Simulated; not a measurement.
C2H3N2, SMILES `C[N+]C#N` (excited singlet) (charge 1, multiplicity 1). This singlet is an excited state, 0.87 eV above the relaxed triplet at the level B3LYP/cc-pVTZ // B3LYP-D3(BJ)/def2-TZVP.

Level of theory: PBE/cc-pVTZ // B3LYP-D3(BJ)/def2-TZVP.

Input:
```yaml
crystal:
  periodic: [false, false, false]
  atoms:
    - { symbol: C, position_ang: [-0.830864, 0.096024, -0.003205] }
    - { symbol: N, position_ang: [0.449705, 0.319253, 0.450023] }
    - { symbol: C, position_ang: [1.510921, -0.195355, -0.0213] }
    - { symbol: N, position_ang: [2.567813, -0.608931, -0.366974] }
    - { symbol: H, position_ang: [-1.433485, -0.145423, 0.910376] }
    - { symbol: H, position_ang: [-0.978801, -0.578274, -0.841797] }
    - { symbol: H, position_ang: [-1.285288, 1.112706, -0.127121] }
basis:
  gaussian: { orbitals: cc-pVTZ }
hamiltonian:
  xc: pbe
total_charge: 1
```

Output:

```
Functional definition: PBE
858 factors; their error is unknown
mean field evaluation 1: about -5076.8152 eV, gradient 6.5e1 eV
mean field evaluation 2: about -5073.3404 eV, gradient 7.3e1 eV
mean field evaluation 4: about -5085.4915 eV, gradient 1.4e1 eV
mean field evaluation 8: about -5085.9735 eV, gradient 1.7e-1 eV
mean field evaluation 16: about -5085.9582 eV, gradient 1.5e-4 eV
mean field -5085.95815032 eV, -186.9055146382 hartree, gradient 2.1e-5 eV, S^2 0.000000; 0 other end points of the search recorded, 0 dependent functions left out
reference -5085.95817730 eV, -186.9055156296 hartree; 14, 14 occupied and 148, 148 virtual orbitals, 858 factors
Total energy: -5085.95817730 eV, -186.9055156296 hartree
```
